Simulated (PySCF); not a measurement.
Identify the compound

Molecular formula: C₇H₄FNO. Simulated spectra:

1H NMR (400 MHz, computed): δ 7.36 (m, 2H), 7.33 (m, 2H).

13C{1H} NMR (computed): δ 169.7 (C), 133.7 (C), 133.0 (CH, 2C), 127.0 (C), 122.8 (CH, 2C).

Level of theory: GFN2-xTB structure, shielding tensors at PBE0/pcSseg-1 (GIAO), in PySCF (non-relativistic Hamiltonian, no solvent, one conformer, fast rotation and ring inversion assumed for equivalent nuclei).

Chemical shifts δ = σref − σ; TMS for 1H (σref 31.72), 13C (σref 186.93), all at this level.

Which candidate is it?
A. N#C[C@@]12C=C[C@@H]1[C@H](F)C2=O
B. Fc1cccc2oncc12
C. CC#C/C(F)=C(\C#N)C=O
D. O=C=Nc1ccc(F)cc1
E. C#Cc1cc[n+]([O-])cc1F
F. C#CC(=C)c1conc1F

## Answers

D. 

Rings plus π bonds: 6 (1 ring in the answer). 5 carbon signals for 7 carbons: some carbons are equivalent by symmetry or fast rotation. Carbon types of the structure: 3 × C, 4 × CH, which accounts for all hydrogens. δC 169.7: aromatic carbon bearing fluorine; the electronegative substituent deshields the carbon that carries it. δC 133.7: aromatic carbon bearing nitrogen. δC 133.0, 122.8: aromatic CH. δC 127.0: central carbon of a heterocumulene. δH 7.36, 7.33: hydrogen on an aromatic CH; aromatic region.

The others: CC#C/C(F)=C(\C#N)C=O would give 7 carbon signals, not 5; Fc1cccc2oncc12 would give 7 carbon signals, not 5; N#C[C@@]12C=C[C@@H]1[C@H](F)C2=O would give 7 carbon signals, not 5; C#CC(=C)c1conc1F would give 7 carbon signals, not 5; C#Cc1cc[n+]([O-])cc1F would give 7 carbon signals, not 5.

Splittings by 19F in the carbon and heteronuclear signals aren't shown, as no couplings were computed. Shifts are as computed. Against solution values, carbons near 30 ppm lie about +3 ppm off and those near 130 ppm about +5 ppm. Of 1211 compounds with measured shifts, 218 miss one by over three times the rms of a fit or turn the order of signals round; such compounds aren't used in these exercises. Multiplicities follow the n + 1 count of equivalent neighbours, as no J values were calculated; m marks all less simple cases, F and P coupling included.

Cost: 6 timed runs behind this (PBE0/pcSseg-1 NMR shielding; inputs of 14 atoms) took 27 to 50 s of wall time each (median 48 s), on one thread of Arm Neoverse V2 (where recorded). Some hosts were shared, so the times are rough.
